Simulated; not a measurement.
Saddle point of C2H9NZn, closed shell (C₂H₆Zn ([CH3][Zn][CH3]) + NH₃ → CH₅NZn ([CH3][Zn][NH2]) + CH₄; bonds formed: Zn1–N5, C2–H4; bonds broken: Zn1–C2, H4–N5), PBE0-D4/def2-TZVP structure:

```xyz
13
angstrom
Zn -0.3961 0.1804 -0.3096
C 1.2458 -0.7414 0.9622
C -1.7842 -0.7408 -1.3207
H 1.0583 0.6774 0.7743
N 0.5544 1.8157 0.3536
H 0.5602 -1.3490 1.5644
H 1.6485 -1.3777 0.1659
H 2.0925 -0.5062 1.6176
H -2.7238 -0.7421 -0.7620
H -1.5044 -1.7789 -1.5114
H -1.9670 -0.2502 -2.2793
H 1.1029 2.3826 -0.2815
H 0.1127 2.4299 1.0266
```

Energies are electronic, without zero-point energy. Barriers and step energies count from the start structure reached by relaxing down the imaginary mode; all methods use the PBE0-D4 structures, on which another method's saddle can fall below an end. Computed with an electronic-structure code (basis: def2-TZVPP, with def2-QZVPP for the basis limit); correlated methods freeze the cores. The 3s and 3p shells of Cu and Zn are frozen; filled d shells are correlated. B3LYP uses VWN-RPA correlation. Extrapolation: Hartree–Fock as exp(−7.88 √X), correlation as X^−2.97.

```tsv
method	barrier (eV)	step energy (eV)
SPW92	?	0.033
PBE-D4	1.363	-0.088
BLYP-D4	?	-0.170
r2SCAN-D4	1.431	-0.075
B97M-V	1.582	-0.111
PBE0-D4	1.466	-0.048
B3LYP-D4	1.558	-0.131
r2SCAN0-D4	1.504	-0.041
BHLYP-D4	1.682	-0.095
CAM-B3LYP-D4	1.585	-0.120
wB97X-V	1.597	-0.084
wB97M-V	1.593	-0.047
B2PLYP	1.582	-0.148
PBE-QIDH	1.541	-0.052
RPA on PBE	1.591	-0.103
HF	1.958	-0.166
MP2	?	-0.110
CCSD	1.661	-0.087
CCSD(T)	1.590	-0.074
```

Fill in the withheld barriers. (An estimate is asked for; the value comes from the calculation.)

Computed: BLYP-D4 1.486; MP2 1.567; SPW92 1.152 eV. Each is the energy of the saddle less that of the start structure, by the same method.

For comparison, the barrier by CCSD(T) at an estimated basis limit (MP2 extrapolated from triple and quadruple zeta, plus CCSD(T) − MP2 in triple zeta) is 1.581 eV.

No T1 diagnostic of these runs exceeds 0.014. The end structure is not quite a true minimum (one mode of 45i cm⁻¹).

The step is the kind of exchange with an N–H group that builds nitride films in atomic layer and chemical vapour deposition.

Labels in which every atom is bracketed show which atoms are joined, not bond orders.

For scale, one of the runs: CCSD(T)/def2-TZVPP, 283 basis functions, launched by `dft run in.yaml --threads 8 --pin off --events-out ev --progress --plain --max-ram 19148MiB`. Hardware: 8 CPU threads of an Arm Neoverse V1, shared host. Wall time 3.3 min; peak host memory 8.4 GiB.
